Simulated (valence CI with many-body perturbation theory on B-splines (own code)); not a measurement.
**Sensitivity of CI+MBPT for Bk56+**

Calculated by relativistic CI+MBPT: five valence electrons over a frozen Dirac-Fock core [Kr], a basis of 6 s, 6 p, 5 d, 5 f, 1 g functions for each j, with the one-electron correlation potential Σ1, the two-electron term Σ2, the three-electron term Σ3, Breit, model QED; selected CI, second order for the rest, scaled by the run's own slope (own B-spline code, finite nucleus).

The last digits are not significant, and no measured levels were compared; by estimate large intervals hold to a few tenths of a per cent, small ones and those within an open d or f shell to about a per cent. Only levels of the ground parity were solved; by the run's estimate the other parity begins above the list, which can be wrong where configurations are misplaced.

The reference run has the lowest level (4d3/2^4 4d5/2) J=5/2 and an ionisation energy of 3471.41 eV. Its largest variational space holds 10000 state functions.

Levels are named by their leading jj configuration (3d3/2^4 stands for four electrons in 3d with j = 3/2), which in mixed levels can hold well under half, so a name can repeat and another be missing. Letters in brackets count levels of one name in rising energy.

Changed runs:
A. scale of Σ1 1 → 0.8
B. scale of Σ1 1 → 0.9
C. hole-hole ladder in Σ2 on → off
D. correlating orbitals by l 3 3 3 3 1 → 0 0 0 0 0 (bad on purpose)

Excitation energies of the reference run in cm⁻¹, and shifts in cm⁻¹:

| Level | Reference | A | B | C | D |
| --- | --- | --- | --- | --- | --- |
| (4d3/2^3 4d5/2^2) J=5/2 [a] | 545216 | -322 | -161 | -2838 | -881 |
| (4d3/2^3 4d5/2^2) J=7/2 [a] | 597409 | -321 | -161 | -2677 | -41 |
| (4d3/2^3 4d5/2^2) J=3/2 [a] | 605794 | -322 | -161 | -276 | +87 |
| (4d3/2^3 4d5/2^2) J=11/2 | 608219 | -323 | -161 | -5152 | -247 |
| (4d3/2^3 4d5/2^2) J=9/2 | 631534 | -324 | -162 | -3350 | +385 |
| (4d3/2^3 4d5/2^2) J=5/2 [b] | 649387 | -324 | -162 | -593 | +923 |
| (4d3/2^3 4d5/2^2) J=7/2 [b] | 667370 | -324 | -162 | -1393 | +972 |
| (4d3/2^3 4d5/2^2) J=1/2 | 670452 | -328 | -164 | +800 | +1209 |
| (4d3/2^3 4d5/2^2) J=3/2 [b] | 753971 | -327 | -163 | +5500 | +2266 |
| (4d3/2^2 4d5/2^3) J=5/2 [a] | 1136080 | -641 | -320 | -3539 | -1050 |
| (4d3/2^2 4d5/2^3) J=7/2 [a] | 1179070 | -643 | -322 | -4235 | -373 |
| (4d3/2^2 4d5/2^3) J=11/2 | 1185180 | -645 | -322 | -6975 | -641 |
| Ionisation energy (eV) | 3471.41 | -0.58 | -0.29 | -0.37 | -0.25 |

Cost: 5 timed runs behind this needed 44 to 89 s of wall time each (median 86 s), on one thread of Arm Neoverse N1. The hosts were shared with other jobs, which can slow a run.
